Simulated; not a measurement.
Cm IV, configuration [Rn] 5f7.

Calculated with a radial shooting solver on a logarithmic mesh with Libxc functionals: scalar-relativistic Kohn-Sham, r2SCAN, spin-polarised, spherical densities, finite nucleus; open shells are filled with parallel spins first (spin-orbit coupling, left out, can overturn this in heavy ions); meta-GGA in the generalised Kohn-Sham scheme; Fermi nuclear charge, rms radius 5.8153 fm.

Energy parts (eV):
part                       energy
total                  -849046.04
kinetic                1016066.61
electron-nucleus      -2162821.13
Hartree                 311579.54
exchange-correlation    -13871.06

Orbitals (lengths in bohr, moments of r in powers of bohr; <r^-3> diverges for s and p1/2):
orbital  occ.  eigenvalue (eV)      <r>  <r^-3>
1s down     1        -128866.8  0.01280       -
1s up       1        -128866.8  0.01280       -
2s down     1        -24556.52  0.05370       -
2s up       1        -24556.51  0.05370       -
2p up       3        -20096.12  0.05065   57080
2p down     3        -20096.12  0.05065   57080
3s up       1        -6321.718   0.1386       -
3s down     1        -6320.505   0.1386       -
3p up       3        -5092.027   0.1438   14110
3p down     3        -5090.751   0.1438   14110
3d up       5        -4089.379   0.1312    1501
3d down     5        -4088.411   0.1312    1501
4s up       1        -1679.726   0.2987       -
4s down     1        -1679.167   0.2988       -
4p up       3        -1277.318   0.3233    3798
4p down     3        -1276.969   0.3234    3793
4d up       5        -893.9505   0.3349   372.0
4d down     5        -893.5070   0.3349   371.6
4f up       7        -497.4283   0.3276   84.45
4f down     7        -496.4391   0.3276   84.39
5s up       1        -403.2684   0.6167       -
5s down     1        -399.8686   0.6139       -
5p up       3        -277.4321   0.6951   922.8
5p down     3        -272.6615   0.6915   939.7
5d up       5        -149.3609   0.8069   75.57
5d down     5        -143.5033   0.8035   77.05
6s up       1         -82.8626    1.338       -
6s down     1         -78.1191    1.365       -
6p up       3         -51.5600    1.632   158.1
6p down     3         -48.3737    1.675   144.4
5f up       7         -32.5559    1.180   8.866
5f down     0         -26.8431    1.226   8.527

The highest occupied level is 5f up at -32.556 eV. The spin density at the nucleus is -10.0 e/bohr^3 (1s 0.2, 2s -1.9, 3s -38.3, 4s 49.2, 5s -155.2, 6s 136.0). Spin moment in Bohr magnetons: 7. The density falls to 0.001 e/bohr^3 at r = 3.41 bohr. Summed over all electrons, <r^2> = 49.98 bohr^2, which gives a Langevin (diamagnetic) susceptibility term of -39.6 x 10^-6 cm^3/mol.

Timing: the calculation behind this took 0.44 s (wall time) on one thread (processor not recorded).
